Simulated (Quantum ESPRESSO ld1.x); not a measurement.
The numbers below are computed, except where a source is named.
All-electron atom: U in [Rn] 5f3 6d1 7s2.

Level of theory: non-relativistic Kohn-Sham, LDA (Slater exchange, Perdew-Wang correlation), spin-polarised, spherical densities, point nucleus; open shells are filled with parallel spins first; relativity is left out, which matters for an element this heavy (ld1.x of Quantum ESPRESSO 7.5).

Energy parts (eV):
| part | energy |
|---|---|
| total | -698201.63 |
| kinetic | 698007.31 |
| electron-nucleus | -1656541.29 |
| Hartree | 271898.85 |
| exchange-correlation | -11566.51 |

Orbitals (lengths in bohr, moments of r in powers of bohr; r(max) is where P^2 peaks):
orbital,occ.,eigenvalue (eV),r(max),<r^4>
1s down,1,-100392,0.01092,3.283e-07
1s up,1,-100392,0.01092,3.283e-07
2s up,1,-17409.1,0.05908,0.00005138
2s down,1,-17409.1,0.05908,0.00005138
2p up,3,-16846.6,0.04570,0.00003183
2p down,3,-16846.6,0.04570,0.00003183
3s up,1,-4384.25,0.1597,0.001654
3s down,1,-4383.88,0.1597,0.001654
3p up,3,-4108.34,0.1496,0.001434
3p down,3,-4107.99,0.1496,0.001434
3d up,5,-3591.24,0.1165,0.0009158
3d down,5,-3590.97,0.1165,0.0009157
4s up,1,-1102.76,0.3485,0.03219
4s down,1,-1102.54,0.3485,0.03217
4p up,3,-975.556,0.3451,0.03311
4p down,3,-975.329,0.3451,0.03309
4d up,5,-738.011,0.3325,0.03451
4d down,5,-737.756,0.3325,0.03448
4f up,7,-408.915,0.2820,0.03562
4f down,7,-408.567,0.2820,0.03554
5s up,1,-240.660,0.7177,0.5722
5s down,1,-239.207,0.7170,0.5693
5p up,3,-191.556,0.7401,0.6966
5p down,3,-190.022,0.7393,0.6928
5d up,5,-105.868,0.7974,1.161
5d down,5,-104.171,0.7961,1.156
6s up,1,-36.7119,1.536,14.38
6s down,1,-35.1698,1.541,14.77
6p up,3,-22.9426,1.684,24.35
6p down,3,-21.5754,1.692,25.46
5f up,3,-10.6960,1.000,8.673
5f down,0,-8.9202,0.9982,9.546
6d up,1,-4.2418,2.273,182.6
7s up,1,-3.7139,3.951,840.5
6d down,0,-3.4217,2.318,237.7
7s down,1,-3.3695,4.078,980.3

The highest occupied level is 7s down at -3.370 eV. The configuration is held as typed, so some empty levels lie below it. Summed over all electrons, <r^2> = 115.2 bohr^2, which gives a Langevin (diamagnetic) susceptibility term of -91.2 x 10^-6 cm^3/mol.

The calculation behind this took 1.7 s of wall time on one thread (processor not recorded).
